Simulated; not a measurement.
Consider the formal exchange of groups at a B–S bond: `OB(O)S` + `C=C(F)BS` → `OB(O)BS` + `C=C(F)S`.

Program: an electronic-structure code. Geometries: PBE0-D4/def2-TZVP. ΔE: electronic, gas phase. CBS: MP2 limit from def2 TZ/QZ plus the TZ coupled-cluster correction, frozen cores. Functionals use def2-TZVPP. Each species was taken in one conformer, which may not be the lowest.

`OB(O)S`:

```xyz
7

O     0.552    0.310    1.024
B     0.073    0.152   -0.244
O     0.537    0.958   -1.232
S    -1.176   -1.079   -0.761
H     0.186   -0.288    1.676
H     1.189    1.586   -0.907
H    -1.360   -1.639    0.444
```

`C=C(F)BS`:

Z-matrix (Å, degrees):
```
C
C 1 1.330
H 1 1.081 2 119.1
H 1 1.084 2 122.0 3 180.0
F 2 1.352 1 118.3 3 180.0
B 2 1.543 1 124.4 3 0.0
S 6 1.775 2 118.9 1 180.0
H 6 1.190 2 119.7 1 -0.0
H 7 1.343 6 97.2 2 180.0
```

`OB(O)BS`:

Cartesian coordinates in Å:
```
O -1.682 0.567 -0.687
B -0.455 0.383 -0.110
O 0.098 1.454 0.528
B 0.409 -1.092 -0.143
S 1.988 -1.243 0.622
H -2.014 -0.222 -1.118
H -0.464 2.235 0.491
H 0.025 -2.099 -0.668
H 2.095 0.017 1.087
```

`C=C(F)S`:

Z-matrix (Å, degrees):
```
C
C 1 1.322
H 1 1.079 2 121.2
H 1 1.082 2 119.5 3 180.0
F 2 1.337 1 120.8 3 180.0
S 2 1.753 1 130.2 3 -0.0
H 6 1.341 2 95.0 1 0.0
```

| level | ΔE (eV) |
| --- | --- |
| PBE-D4 | 1.36 |
| ωB97M-V | 1.45 |
| B2PLYP | 1.46 |
| revPBE | 1.36 |
| RPA@PBE/def2-TZVPP | 1.40 |
| MP2/def2-TZVPP | 1.49 |
| HF/def2-QZVPP | 1.59 |
| SCS-MP2/def2-QZVPP | 1.47 |

(1) What does CCSD(T)/CBS give? (Estimate.)

Largest T1 diagnostic among the species: 0.015.

## Answers

(1) Computed: +1.45 eV. The listed levels differ from it by -0.09, 0.00, 0.01, -0.09, -0.05, 0.04, 0.14, 0.02 eV.

At CCSD(T), def2-SVP lies +0.06 eV from the extrapolated value and def2-TZVPP +0.00 eV. Leaving LDA and LC-ωPBE aside and taking each functional with its dispersion term where it has one, the values, not all of them listed here, spread over 0.15 eV, from PBE-D4 to BHLYP-D4.

CCSD(T)/CBS has its own doubt, a few kJ/mol and more with outer-core shells, so smaller differences from it don't rank the levels.

Wall-clock times of runs on species here (7 to 9 atoms): PBE-D4/def2-TZVPP single point (4 runs), 1.9 to 3.7 s each; BHLYP-D4/def2-TZVPP single point (4 runs), 2 to 4.4 s each; CCSD(T)/def2-SVP single point (4 runs), 1.8 to 6 s each; wB97M-V/def2-TZVPP single point (4 runs), 7.5 to 17 s each; PBE0-D4/def2-TZVP relaxation (4 runs), 20 s to 2.5 min each; PBE0-D4/def2-TZVP vibrational analysis (4 runs), 66 s to 2.9 min each. They ran on 2 threads of Arm Neoverse V1 or Arm Neoverse V2 (where recorded). Some hosts were shared, so the times are rough. The program was a development build.
